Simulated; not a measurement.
Input (PBE/def2-TZVP):

Input:
```yaml
crystal:
  periodic: [false, false, false]
  atoms:
    - {symbol: Se, position_ang: [-0.00000000, -0.00000000, -0.68077172]}
    - {symbol: Cl, position_ang: [0.00000000, 0.00000000, 1.36154344]}
basis:
  gaussian:
    orbitals: def2-TZVP
hamiltonian:
  xc: {name: PBE}
total_charge: 1
relax: {f_tol: 0.003, max_steps: 100}
```

Output:

```
Functional definition: PBE
integrals: 0.02 GiB planned
643 factors; their error is unknown
mean field: 0.17 GiB planned
mean field evaluation 1: about -77843.1163 eV, gradient 3.8e1 eV
mean field evaluation 2: about -77808.3103 eV, gradient 1.1e2 eV
mean field evaluation 4: about -77846.2729 eV, gradient 1.6e1 eV
mean field evaluation 8: about -77846.7766 eV, gradient 7.9e0 eV
mean field evaluation 16: about -77846.9134 eV, gradient 1.6e-3 eV
mean field -77846.91339035 eV, -2860.8213005621 hartree, gradient 2.7e-5 eV, S^2 0.000000; 2 other end points of the search recorded, 0 dependent functions left out
the calculation of the forces begins
reference -77846.91341584 eV, -2860.8213014990 hartree; 25, 25 occupied and 60, 60 virtual orbitals, 643 factors
relax step   1: F+E_penalty+E_count = -77846.91339035 eV  Δ(F+E_penalty+E_count) = +0.000e0 eV  max|allowed force component| = 1.539e-1 eV/Å  Δτ_max = 0.0000 Å  (71 SCF iters, accepted)
these checks for a lower state are left out or cut short: starts, cluster_reference, orbital_swaps, neighbouring_geometries, increment
integrals: 0.02 GiB planned
643 factors; their error is unknown
mean field: 0.17 GiB planned
mean field evaluation 32: about -77846.9436 eV, gradient 4.7e-4 eV
mean field -77846.91383268 eV, -2860.8213168175 hartree, gradient 2.7e-5 eV, S^2 0.000000; 0 other end points of the search recorded, 0 dependent functions left out
the calculation of the forces begins
reference -77846.91385820 eV, -2860.8213177554 hartree; 25, 25 occupied and 60, 60 virtual orbitals, 643 factors
relax step   2: F+E_penalty+E_count = -77846.91383268 eV  Δ(F+E_penalty+E_count) = -4.423e-4 eV  max|allowed force component| = 4.997e-2 eV/Å  Δτ_max = 0.0043 Å  (31 SCF iters, accepted)
these checks for a lower state are left out or cut short: starts, cluster_reference, orbital_swaps, neighbouring_geometries, increment
integrals: 0.02 GiB planned
643 factors; their error is unknown
mean field: 0.17 GiB planned
mean field -77846.91388638 eV, -2860.8213187910 hartree, gradient 2.7e-5 eV, S^2 0.000000; 0 other end points of the search recorded, 0 dependent functions left out
the calculation of the forces begins
reference -77846.91391189 eV, -2860.8213197287 hartree; 25, 25 occupied and 60, 60 virtual orbitals, 643 factors
relax step   3: F+E_penalty+E_count = -77846.91388638 eV  Δ(F+E_penalty+E_count) = -5.370e-5 eV  max|allowed force component| = 1.462e-3 eV/Å  Δτ_max = 0.0010 Å  (31 SCF iters, accepted)
integrals: 0.02 GiB planned
643 factors; their error is unknown
mean field: 0.17 GiB planned
mean field evaluation 64: about -77846.8652 eV, gradient 5.6e0 eV
mean field -77846.91388638 eV, -2860.8213187910 hartree, gradient 2.7e-5 eV, S^2 0.000000; 2 other end points of the search recorded, 0 dependent functions left out
the calculation of the forces begins
reference -77846.91391189 eV, -2860.8213197287 hartree; 25, 25 occupied and 60, 60 virtual orbitals, 643 factors
Total energy: -77846.91391189 eV, -2860.8213197287 hartree
Atom 0 at    -0.000000     0.000000    -0.684043 Å, force     0.000000    -0.000000     0.001462 eV/Å
Atom 1 at     0.000000    -0.000000     1.364814 Å, force    -0.000000     0.000000    -0.001462 eV/Å
Dipole moment:    -0.000000    -0.000000     0.005979 e Å
```

This is an excited singlet: at this geometry the triplet lies 1.04 eV lower at CCSD(T)/CBS(def2-TZVPPD,def2-QZVPPD).
